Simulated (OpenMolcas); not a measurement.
# Ions of charge +2 along the 3d row with 6 cyanide (C-bound) ligands in octahedral coordination

```json
{"Program": "OpenMolcas 26.06", "Method": "CASSCF", "Spin-orbit coupling": "state interaction with AMFI integrals over the reference wave functions"}
```

The d shell is active. Anionic complexes are neutralised by point charges behind the ligands. Distances were set from a Shannon-type radius of the metal (high-spin where two are listed, low-spin for CN, NH3 and NCH) plus a fixed donor radius (CN 1.38 Å). Ligand basis ANO-RCC-VDZP, DKH2 Hamiltonian. States (labels of O, the rotations of Oh). Energies in cm-1 above the lowest state or level, χT in cm3 K/mol; under a threefold ground state the first gap can be a small split of the lowest multiplet, not the spin-orbit step; 10Dq and B are least-squares fits to the states below 45000 cm-1, weighted by degeneracy, with a free offset, and given where the rms deviation is under 5 % of |10Dq| (or 100 cm-1) and under 700 cm-1. Spin-only χT is S(S+1) / 2 for the spin of the ground state.

```json
{"Ion": "Ti2+", "Shell": "3d2", "R (Å)": "2.24", "Metal basis": "ANO-RCC-VTZP", "Outer charge (e at Å behind ligand)": "0.67 at 2.6", "Ground state": "3T1", "First state of that spin": "3T2 19364", "10Dq": "21526", "B (rms of fit)": "685 (326)", "First gap with spin-orbit (degeneracies)": "0.9 (2, 3)", "χT at 300 K": "1.106", "First state of another spin": "1T2 8714", "Spin-only χT": "1.000"}
{"Ion": "V2+", "Shell": "3d3", "R (Å)": "2.17", "Metal basis": "ANO-RCC-VDZP", "Outer charge (e at Å behind ligand)": "0.67 at 2.4", "Ground state": "4A2", "First state of that spin": "4T2 19633", "10Dq": "19733", "B (rms of fit)": "879 (165)", "First gap with spin-orbit (degeneracies)": "14499 (4, 4)", "χT at 300 K": "1.866", "First state of another spin": "2E 14506", "Spin-only χT": "1.875"}
{"Ion": "Mn2+", "Shell": "3d5", "R (Å)": "2.05", "Metal basis": "ANO-RCC-VDZP", "Outer charge (e at Å behind ligand)": "0.67 at 3.2", "Ground state": "6A1", "First state of that spin": "", "10Dq": "19906", "B (rms of fit)": "960 (254)", "First gap with spin-orbit (degeneracies)": "8003 (6, 2)", "χT at 300 K": "4.383", "First state of another spin": "2T2 8400", "Spin-only χT": "4.375"}
{"Ion": "Fe2+", "Shell": "3d6", "R (Å)": "1.99", "Metal basis": "ANO-RCC-VTZP", "Outer charge (e at Å behind ligand)": "0.67 at 3.2", "Ground state": "1A1", "First state of that spin": "1T1 17989", "10Dq": "20924", "B (rms of fit)": "997 (255)", "First gap with spin-orbit (degeneracies)": "6969 (1, 3)", "χT at 300 K": "0.045", "First state of another spin": "5T2 7197", "Spin-only χT": "0.000"}
{"Ion": "Co2+", "Shell": "3d7", "R (Å)": "2.03", "Metal basis": "ANO-RCC-VDZP", "Outer charge (e at Å behind ligand)": "0.67 at 2.6", "Ground state": "4T1", "First state of that spin": "4T2 15011", "10Dq": "16615", "B (rms of fit)": "1130 (136)", "First gap with spin-orbit (degeneracies)": "326.1 (2, 4)", "χT at 300 K": "3.245", "First state of another spin": "2E 4542", "Spin-only χT": "1.875"}
{"Ion": "Ni2+", "Shell": "3d8", "R (Å)": "2.07", "Metal basis": "ANO-RCC-VTZP", "Outer charge (e at Å behind ligand)": "0.67 at 2.8", "Ground state": "3A2", "First state of that spin": "3T2 12980", "10Dq": "12858", "B (rms of fit)": "1223 (77)", "First gap with spin-orbit (degeneracies)": "12690 (3, 2)", "χT at 300 K": "1.218", "First state of another spin": "1E 18201", "Spin-only χT": "1.000"}
{"Ion": "Cu2+", "Shell": "3d9", "R (Å)": "2.11", "Metal basis": "ANO-RCC-VTZP", "Outer charge (e at Å behind ligand)": "0.67 at 3.2", "Ground state": "2E", "First state of that spin": "2T2 10214", "10Dq": "10214", "B (rms of fit)": "", "First gap with spin-orbit (degeneracies)": "9513 (4, 2)", "χT at 300 K": "0.510", "First state of another spin": "", "Spin-only χT": "0.375"}
```

The rows also differ in their metal basis and outer charges, so part of each step comes from that.

Among the 7 ions with a close fit, |10Dq| is smallest for Cu2+ (10214 cm-1) and largest for Ti2+ (21526 cm-1). The error differs from ion to ion, so this order need not be the real one.

B goes from 685 cm-1 (Ti2+) to 1223 cm-1 (Ni2+).

Below the highest spin of the shell: Fe2+. χT departs most from the spin-only value for Co2+, by +1.370 cm3 K/mol.

Ligand-to-metal charge-transfer states are missing. No π* orbital is active, which lowers the field, and the bond length is a model value, so 10Dq can be off either way by tens of per cent, and charge-transfer states below the high d-d states are missing. An orbital triplet at a regular site is open to Jahn-Teller coupling, which can distort the site and quench the lowest spin-orbit gaps and is left out (holds for Ti2+; Co2+). Without dynamic correlation the repulsion within the d shell is too large (B by tens of per cent), so at a given field states of lower spin stand too high (holds for Ti2+; V2+; Mn2+; Fe2+; Co2+; Ni2+). With cyanide B can be far above the real value (holds for Ti2+; V2+; Mn2+; Fe2+; Co2+; Ni2+). With no ligand orbital active B as a rule stays too high, so bands that hang on it stand too high and its fall with covalency is understated (holds for Ti2+; V2+; Mn2+; Fe2+; Co2+; Ni2+). This shell can be high or low spin here, a state of another spin lies low, and with metal d orbitals alone active their balance is uncertain, so the ground spin may be wrong (holds for Mn2+; Co2+). An orbital doublet at a regular site is open to a Jahn-Teller distortion, which this geometry leaves out (holds for Cu2+). No measured value stands beside these numbers; the geometry was imposed, not optimised, and the real ion may take another.

Time and hardware: 7 timed runs behind this (inputs of 13 atoms) took 37 s to 2.6 min of wall time each (median 62 s), on one thread of various Arm Neoverse and Intel Xeon processors. Launch command of the longest: `OMP_NUM_THREADS=1 MOLCAS_MEM=3686 MOLCAS_PROJECT=a pymolcas a.inp > a.log`. The hosts were shared with other jobs, which can slow a run.
